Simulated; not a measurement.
Program: an electronic-structure code.

Input:

```yaml
crystal:
  periodic: [false, false, false]
  atoms:
    - { symbol: Al, position_ang: [0.0, 0.0, 0.0] }
    - { symbol: O, position_ang: [0.0, 0.0, 2.13] }
    - { symbol: H, position_ang: [-0.9095, -0.2814, 2.4671] }
    - { symbol: H, position_ang: [1.351, 0.0, -0.78] }
    - { symbol: Cl, position_ang: [-1.9312, 0.0, -1.115] }
    - { symbol: "N", position_ang: [0.0995, 2.1044, 0.7] }
    - { symbol: H, position_ang: [0.493, 2.3259, 1.659] }
    - { symbol: H, position_ang: [-0.2465, 2.8877, 0.0753] }
    - { symbol: H, position_ang: [0.0609, 1.2889, 1.7979] }
magnetization:
  spin_polarized: true
  initial_magnetization: 1
basis:
  gaussian: { orbitals: def2-SVP }
hamiltonian:
  xc: pbe0
neb:
  order_check: false
  images: 7
  f_tol: 0.05
  max_iterations: 8
  final_atoms:
    - { symbol: Al, position_ang: [0.0, 0.0, 0.0] }
    - { symbol: O, position_ang: [0.0, 0.0, 2.13] }
    - { symbol: H, position_ang: [-0.9095, -0.2814, 2.4671] }
    - { symbol: H, position_ang: [1.351, 0.0, -0.78] }
    - { symbol: Cl, position_ang: [-1.9312, 0.0, -1.115] }
    - { symbol: "N", position_ang: [0.0995, 2.1044, 0.7] }
    - { symbol: H, position_ang: [0.493, 2.3259, 1.659] }
    - { symbol: H, position_ang: [-0.2465, 2.8877, 0.0753] }
    - { symbol: H, position_ang: [0.0609, 1.2889, 1.7979] }
  initial_path:
    images:
      - { positions_ang: [[0.0, 0.0, 0.0], [0.0, 0.0, 2.13], [-0.9095, -0.2814, 2.4671], [1.351, 0.0, -0.78], [-1.9312, 0.0, -1.115], [0.0995, 2.1044, 0.7], [0.493, 2.3259, 1.659], [-0.2465, 2.8877, 0.0753], [0.0609, 1.2889, 1.7979]] }
      - { positions_ang: [[0.0, 0.0, 0.0], [0.0, 0.0, 2.13], [-0.9095, -0.2814, 2.4671], [1.351, 0.0, -0.78], [-1.9312, 0.0, -1.115], [0.0995, 2.1044, 0.7], [0.493, 2.3259, 1.659], [-0.2465, 2.8877, 0.0753], [0.0609, 1.2889, 1.7979]] }
      - { positions_ang: [[0.0, 0.0, 0.0], [0.0, 0.0, 2.13], [-0.9095, -0.2814, 2.4671], [1.351, 0.0, -0.78], [-1.9312, 0.0, -1.115], [0.0995, 2.1044, 0.7], [0.493, 2.3259, 1.659], [-0.2465, 2.8877, 0.0753], [0.0609, 1.2889, 1.7979]] }
      - { positions_ang: [[0.0, 0.0, 0.0], [0.0, 0.0, 2.13], [-0.9095, -0.2814, 2.4671], [1.351, 0.0, -0.78], [-1.9312, 0.0, -1.115], [0.0995, 2.1044, 0.7], [0.493, 2.3259, 1.659], [-0.2465, 2.8877, 0.0753], [0.0609, 1.2889, 1.7979]] }
      - { positions_ang: [[0.0, 0.0, 0.0], [0.0, 0.0, 2.13], [-0.9095, -0.2814, 2.4671], [1.351, 0.0, -0.78], [-1.9312, 0.0, -1.115], [0.0995, 2.1044, 0.7], [0.493, 2.3259, 1.659], [-0.2465, 2.8877, 0.0753], [0.0609, 1.2889, 1.7979]] }
      - { positions_ang: [[0.0, 0.0, 0.0], [0.0, 0.0, 2.13], [-0.9095, -0.2814, 2.4671], [1.351, 0.0, -0.78], [-1.9312, 0.0, -1.115], [0.0995, 2.1044, 0.7], [0.493, 2.3259, 1.659], [-0.2465, 2.8877, 0.0753], [0.0609, 1.2889, 1.7979]] }
      - { positions_ang: [[0.0, 0.0, 0.0], [0.0, 0.0, 2.13], [-0.9095, -0.2814, 2.4671], [1.351, 0.0, -0.78], [-1.9312, 0.0, -1.115], [0.0995, 2.1044, 0.7], [0.493, 2.3259, 1.659], [-0.2465, 2.8877, 0.0753], [0.0609, 1.2889, 1.7979]] }
      - { positions_ang: [[0.0, 0.0, 0.0], [0.0, 0.0, 2.13], [-0.9095, -0.2814, 2.4671], [1.351, 0.0, -0.78], [-1.9312, 0.0, -1.115], [0.0995, 2.1044, 0.7], [0.493, 2.3259, 1.659], [-0.2465, 2.8877, 0.0753], [0.0609, 1.2889, 1.7979]] }
      - { positions_ang: [[0.0, 0.0, 0.0], [0.0, 0.0, 2.13], [-0.9095, -0.2814, 2.4671], [1.351, 0.0, -0.78], [-1.9312, 0.0, -1.115], [0.0995, 2.1044, 0.7], [0.493, 2.3259, 1.659], [-0.2465, 2.8877, 0.0753], [0.0609, 1.2889, 1.7979]] }
```

Launched with:

```bash
$ dft run input.yaml --threads 2 --pin off --max-ram 3072MiB --backend cpu --events-out ev --progress --plain --runs-dir out
```

Task: What does the program answer?

Result: The input was rejected before any iteration.

```
Error: invalid value for `neb.final_atoms`: is identical to crystal.atoms — the two endpoints must differ for a path to exist
```

Cost: the PBE0/def2-SVP path search behind this (9 atoms in its input) lasted 0.03 s of wall time on 2 threads of Arm Neoverse V1. The host was shared with other jobs. The program was a development build.
